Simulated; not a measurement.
Input (B3LYP/def2-TZVPD):

Input:
```yaml
crystal:
  periodic: [false, false, false]
  atoms:
    - {symbol: O, position_ang: [1.44913498, 0.03865306, -0.14248464]}
    - {symbol: S, position_ang: [0.00196946, 0.00005253, -0.00019365]}
    - {symbol: F, position_ang: [-0.70021681, 1.55096580, -0.06442035]}
    - {symbol: F, position_ang: [-0.59140444, -1.58541747, 0.19141763]}
basis:
  gaussian:
    orbitals: def2-TZVPD
hamiltonian:
  xc: {name: B3LYP}
magnetization: {spin_polarized: true, initial_magnetization: 2}
output: {forces: true}
```

End of the output:

```
mean field: 0.87 GiB planned
mean field evaluation 1: about -18309.9013 eV, gradient 4.7e1 eV
mean field evaluation 2: about -18273.8088 eV, gradient 1.1e2 eV
mean field evaluation 4: about -18316.5203 eV, gradient 9.1e0 eV
mean field evaluation 8: about -18316.8039 eV, gradient 1.2e-1 eV
mean field evaluation 16: about -18316.8040 eV, gradient 3.4e-5 eV
mean field -18316.80396669 eV, -673.1301302002 hartree, gradient 3.4e-5 eV, S^2 2.009980; 0 other end points of the search recorded, 0 dependent functions left out
the calculation of the forces begins
reference -18316.80423506 eV, -673.1301400626 hartree; 22, 20 occupied and 144, 146 virtual orbitals, 874 factors
Total energy: -18316.80423506 eV, -673.1301400626 hartree
Atom 0 at     1.449135     0.038653    -0.142485 Å, force    -0.009687    -0.000258     0.000952 eV/Å
Atom 1 at     0.001969     0.000053    -0.000194 Å, force     0.014014     0.000374    -0.001378 eV/Å
Atom 2 at    -0.700217     1.550966    -0.064420 Å, force    -0.001819    -0.009993     0.001023 eV/Å
Atom 3 at    -0.591404    -1.585417     0.191418 Å, force    -0.002509     0.009878    -0.000598 eV/Å
Dipole moment:    -0.156209    -0.004167     0.015359 e Å
```
